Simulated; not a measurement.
The structure below was handed to an optimiser as a first guess. [BHN]− (intended: bonds B1–N2, B1–H3), positions of B1 and N2 exchanged.

```xyz
3

B      1.2453     0.0003     0.0139
N     -0.0099    -0.0049    -0.0019
H     -1.2354     0.0046    -0.0120
```
Charge -1, spin multiplicity 1.

What does the optimisation end at, by r2SCAN0/def2-TZVPD, restricted?

After 5 energy evaluations the energy has fallen by 0.92 eV. The atoms keep the order B–N–H that the exchange gave them, and the N–H distance shortens. Against the start: Newly counted as bonds: N2–H3 (1.23 → 0.99 Å). The end point (C∞v): minimum.

Final geometry:
Distances (Å): B1–N2 1.276, N2–H3 0.989; angles (°): B1–N2–H3 179.3.

Another start of this set ends 0.278 eV lower at this level (the intended structure, bonds B1–N2, B1–H3; C∞v). Bonds are judged by distance (1.2 times the sum of covalent radii, 1.32 for bridging hydrogen, 1.5 where pieces are held stiffly; atoms across a flat four-ring of two O, N, S or halogen bridges, and doubly bridged s-block atoms, are not joined).
